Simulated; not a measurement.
Consider the formal exchange of groups at a B–Si bond: `C[SiH2]BS` + `[SiH3][SeH]` → `SB[SiH2][SeH]` + `C[SiH3]`.

Program: an electronic-structure code. Geometries: PBE0-D4/def2-TZVP. ΔE: electronic, gas phase. CBS: MP2 limit from def2 TZ/QZ plus the TZ coupled-cluster correction, frozen cores. This one scheme is used for every species. Functionals use def2-TZVPP. For Se outer-core shells are correlated without core-valence functions, which leaves a few kJ/mol of doubt a bond. Scalar relativity is left out up to krypton. Each species was taken in one conformer, which may not be the lowest.

| species | CAM-B3LYP energy (Eh) |
| --- | --- |
| `C[SiH2]BS` | -754.88673 |
| `[SiH3][SeH]` | -2693.60205 |
| `SB[SiH2][SeH]` | -3117.27937 |
| `C[SiH3]` | -331.21052 |

(1) Work out ΔE.

(2) What do rigid-rotor, harmonic-oscillator terms from PBE0-D4/def2-TZVP frequencies (298.15 K, 1 bar) make of the CCSD(T)/CBS value? (Estimate.)

Largest T1 diagnostic among the species: 0.014.

Results:

(1) ΔE = (-3117.27937) + (-331.21052) − (-754.88673) − (-2693.60205) = -0.00111 Eh = -0.03 eV. CCSD(T)/CBS gives -0.06 eV.

(2) Computed: ΔZPE = -0.01 eV, ΔH = -0.06 eV, ΔS = -14 J/(mol·K), ΔG = -0.02 eV. Modes under 50 cm⁻¹ make the entropy rough.

In def2-TZVPP, CCSD(T) changes the Hartree–Fock value by −0.04 eV (the triples alone add −0.01 eV) and MP2 changes it by −0.06 eV. Leaving LDA and LC-ωPBE aside and taking each functional with its dispersion term where it has one, the values, not all of them listed here, spread over 0.03 eV, from revPBE-D4 to B2PLYP.

Wall-clock times of runs on species here (6 to 11 atoms): revPBE-D4/def2-TZVPP single point (4 runs), 0.65 to 2.2 s each; PBE0-D4/def2-TZVPP single point (4 runs), 0.7 to 3.1 s each; PBE0-D4/def2-TZVP relaxation (4 runs), 2.9 to 24 s each; PBE0-D4/def2-TZVP vibrational analysis (4 runs), 18 s to 2.3 min each. They ran on 2 to 4 threads of various AMD EPYC, Arm Neoverse and Intel Xeon processors (where recorded). Some hosts were shared, and the program was a development build.
